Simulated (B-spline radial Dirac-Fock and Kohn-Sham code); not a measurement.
## Core-hole lifetimes of Sg⁴⁺

System: Sg⁴⁺, [Rn] 5f14 6d2 (predicted ground configuration).

The run's input, task.json:

```json
{"items": [{
  "Z": 106,
  "q": 4,
  "cfg": [[1, 0, 2], [2, 0, 2], [2, 1, 6], [3, 0, 2], [3, 1, 6], [3, 2, 10], [4, 0, 2], [4, 1, 6], [4, 2, 10], [4, 3, 14], [5, 0, 2], [5, 1, 6], [5, 2, 10], [5, 3, 14], [6, 0, 2], [6, 1, 6], [6, 2, 2]],
  "A": 269,
  "rrms": 5.9666,
  "do": ["binding", "quiet", "decay"],
  "holes": ["K", "L1", "L2", "L3", "M1", "M2", "M3", "M4", "M5", "N1", "N2", "N3", "N4", "N5", "N6", "N7"]
}]}
```

Launch: `python xray_run.py task.json out`

Method: independent-particle rates on relativistic LDA orbitals of the hole state (multipoles up to L = 3, Coulomb Auger matrix elements, transition energies from Dirac-Fock). Computed with a B-spline atomic structure program.

Partial widths are in eV. Coster-Kronig decay leaves a hole in the same principal shell; its rates are the weakest part of the model, often 1.5 to 2.5 times too large and more for N holes. Holes without an open Auger channel, or with an unreliable SCF state, are not listed.

```csv
hole,radiative,Auger,Coster-Kronig,total,fluorescence yield,lifetime (fs)
K,159,2.82,0,162,0.983,0.00407
L1,5.23,2.47,11.3,19.0,0.275,0.0346
L2,8.59,3.18,2.50,14.3,0.602,0.0461
L3,6.91,5.44,0,12.4,0.560,0.0533
M1,0.294,2.01,19.2,21.5,0.0137,0.0305
M2,0.291,2.09,15.0,17.4,0.0168,0.0379
M3,0.328,3.35,9.99,13.7,0.0240,0.0481
M4,0.468,4.66,0.604,5.73,0.0817,0.115
M5,0.423,5.06,0,5.48,0.0771,0.120
N1,0.0233,0.754,13.4,14.2,0.00164,0.0463
N2,0.0264,0.804,12.9,13.7,0.00193,0.0481
N3,0.0166,0.965,9.71,10.7,0.00155,0.0615
N4,0.0124,1.14,4.76,5.91,0.00210,0.111
N5,0.00982,1.29,5.42,6.72,0.00146,0.0980
N6,0.000438,1.20,0,1.20,0.000365,0.548
N7,0.000379,1.28,0,1.28,0.000297,0.516
```
